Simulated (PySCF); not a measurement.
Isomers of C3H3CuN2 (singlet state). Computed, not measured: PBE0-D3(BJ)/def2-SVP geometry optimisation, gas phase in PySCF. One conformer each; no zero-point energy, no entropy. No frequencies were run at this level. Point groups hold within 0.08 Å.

Problem. Order them by energy at this level, lowest first, and give relative energies in kcal/mol.
A. Cu(CNMe)(CN), `C[N+]#[C-]->[Cu][C]#N`
B. Cu(NCMe)(CN), `CC#[N]->[Cu][C]#N`

Solution. B (0.0), A (13.8).

```json
{"SMILES": "CC#[N]->[Cu][C]#N", "E (Eh)": "-1865.24689", "E rel (kcal/mol)": "0.0", "dipole (D)": "13.44", "point group": "C3v", "A, B, C (MHz)": "156118, 833.9, 833.9"}
{"SMILES": "C[N+]#[C-]->[Cu][C]#N", "E (Eh)": "-1865.22485", "E rel (kcal/mol)": "13.8", "dipole (D)": "12.69", "point group": "C3v", "A, B, C (MHz)": "156087, 827.0, 827.0"}
```

Problem. How do the relative energies change in single points at B3LYP/pcSseg-1 (pcSseg-2 on Cu) (no added dispersion term) on the same geometries?

Solution. 
```csv
SMILES,PBE0-D3(BJ)/def2-SVP (kcal/mol),B3LYP/pcSseg-1 (pcSseg-2 on Cu) (kcal/mol),shift
CC#[N]->[Cu][C]#N,0.0,0.0,0.0
C[N+]#[C-]->[Cu][C]#N,13.8,15.0,+1.2
```

Each column counts from its own lowest isomer. The order is unchanged; the largest shift is 1.2 kcal/mol.

Wall times with 9 atoms in the input: B3LYP/pcSseg-1 Cu:pcSseg-2 NMR shielding (2 runs), 15 to 33 s each; PBE0-D3(BJ)/def2-SVP geometry optimisation (2 runs), 50 to 95 s each. They ran on one thread of Arm Neoverse N1 or Arm Neoverse V1. Each time covers all that its run computed. The hosts were shared with other jobs.
